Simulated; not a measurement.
Ligand exchange: Sn(CH3)3Cl + CH3I → Sn(CH3)3I + CH3Cl

Species: Sn(CH3)3Cl, singlet; CH3I (methyl iodide) `CI`, singlet; Sn(CH3)3I (iodotrimethylstannane), singlet; CH3Cl (chloromethane) `CCl`, singlet. The partners trade Cl for I: Sn–Cl and C–I bonds give way to Sn–I and C–Cl.

Shapes, held fixed at every level: PBE0-D4/def2-TZVP. Programs: an electronic-structure code. The zero-point and thermal change to 298 K, harmonic and unscaled (PBE0-D4/def2-TZVP), is +2.2 kJ/mol.

```csv
level,kind,ΔH(298 K) (kJ/mol),less CCSD(T)/def2-TZVPP
SPW92/def2-TZVPP,LDA,-0.4,-7.4
PBE-D4/def2-TZVPP,GGA,+2.6,-4.4
B3LYP-D4/def2-TZVPP,global hybrid,+4.3,-2.7
BHLYP-D4/def2-TZVPP,global hybrid,+0.2,-6.8
PBE0-D4/def2-TZVPP,global hybrid,-0.3,-7.3
CCSD/def2-SVP,coupled cluster or CI,-1.3,-8.3
CCSD(T)/def2-TZVPP,coupled cluster or CI,+7.0,0.0
```

The highest level, CCSD(T)/def2-TZVPP, gives ΔH(298 K) = +7.0 kJ/mol; the levels span -1.3 to +7.0. They disagree on the sign: 4 of 7 are positive. The column of differences is taken from that level and isn't an error. No measured value is set beside it here. For atoms past krypton def2 sets carry core potentials with scalar relativity. Outer-core shells of I, Sn are correlated in most correlated rows, in sets that cover them unevenly.

Cost: 32 timed runs behind this (inputs of 5 to 14 atoms) took 0.45 s to 4.2 min of wall time each (median 5.8 s), on 2 to 4 threads of AMD EPYC 7R13 or Arm Neoverse V1 (where recorded), plus one NVIDIA H100 GPU for 16 of the runs. Some hosts and some GPUs were shared, and the program was a development build.
